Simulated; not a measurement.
Reactions of `C=C([SiH3])SC`.

Isolated molecules relaxed with PBE0-D4/def2-TZVP; ΔE leaves out vibrations. CBS: MP2 limit from def2 TZ/QZ plus the TZ coupled-cluster correction, frozen cores. This one scheme is used for every species, atoms too. Functionals use def2-TZVPP. B3LYP here is the variant with VWN-RPA as its local correlation; programs differ in this. No spin–orbit coupling; open shells (•) take unrestricted orbitals. Spin–orbit coupling would lower the free atoms: a little for C, S, Si. def2 core potentials past Kr. Bonds to Te are less sure, by a few kJ/mol each and by 10 to 20 or more in all where they break to atoms, as the def2 sets lack core-valence functions. Each species was taken in one conformer, which may not be the lowest. Close contacts that the SMILES don't draw, and that count in the energies: Cl···B 2.28 Å in `B[SiH2][SiH2]Cl`; Cl···B 2.25 Å in `B[SiH2][SiH](C)Cl`.

```
                                                                  reaction  B3LYP-D4 (kcal/mol)  HF/CBS(def2) (kcal/mol)  ωB97X-V (kcal/mol)
               `C=C([SiH3])SC` + `[SiH3]OCS` → `[SiH3]OCS[SiH3]` + `C=CSC`                -13.2                    -14.4               -13.2
`C=C([SiH3])SC` + `B[SiH2][SiH2]Cl` → `B[SiH2][SiH](C)Cl` + `C=C([SiH3])S`                -12.6                    -12.1               -12.6
                                           `C=C([SiH3])SC` → `C[SiH2]CC=S`                -13.2                    -13.3               -13.3
                                           `C=C([SiH3])SC` → `C=CS[SiH2]C`                -23.8                    -25.9               -24.2
                                  `C=C([SiH3])SC` → 3 C• + 8 H• + S• + Si•               1128.7                    837.4              1131.3
                   `C=C([SiH3])SC` + `OC[TeH]` → `[SiH3]OC[TeH]` + `C=CSC`                -20.5                    -25.0               -20.1
                                         `C=C([SiH3])SC` → `C[SiH2]C(C)=S`                -12.4                    -12.0               -12.4
   `C=C([SiH3])SC` + `O[SiH](F)[SiH3]` → `F[SiH]([SiH3])O[SiH3]` + `C=CSC`                -24.9                    -31.7               -24.3
   `C=C([SiH3])SC` + `F[SiH2]N[SiH3]` → `F[SiH2]N([SiH3])[SiH3]` + `C=CSC`                -12.3                    -15.0               -12.3
 `C=C([SiH3])SC` + `C=C[SiH2][SiH3]` → `C=C([SiH3])[SiH2][SiH3]` + `C=CSC`                 -1.2                     -1.5                -1.0
```

(1) Give the CCSD(T)/CBS values in the same order. (An estimate is asked.)

Largest T1 diagnostic: 0.015, for `C[SiH2]CC=S`.

Answers

(1) The program gave: -12.9, -12.8, -13.7, -24.4, 1127.5, -19.8, -13.2, -24.0, -12.3, -0.8 kcal/mol.

Wall times of runs on species here (7 to 15 atoms): PBE0-D4/def2-TZVPP single point (18 runs), 1.8 to 5.5 s each on 2 to 4 threads, plus one NVIDIA H100 GPU for one of the runs; wB97X-V/def2-TZVPP single point (18 runs), 2.6 to 14 s each on 2 to 4 threads, plus one NVIDIA H100 GPU for one of the runs; PBE0-D4/def2-TZVP relaxation (18 runs), 10 s to 7.6 min each on 2 to 4 threads, plus one NVIDIA H100 GPU for 2 of the runs; PBE0-D4/def2-TZVP vibrational analysis (14 runs), 46 s to 5 min each on 2 to 4 threads, plus one NVIDIA H100 GPU for one of the runs. They ran on various AMD EPYC, Arm Neoverse and Intel Xeon processors (where recorded). Some hosts and some GPUs were shared with other jobs. The program was a development build.
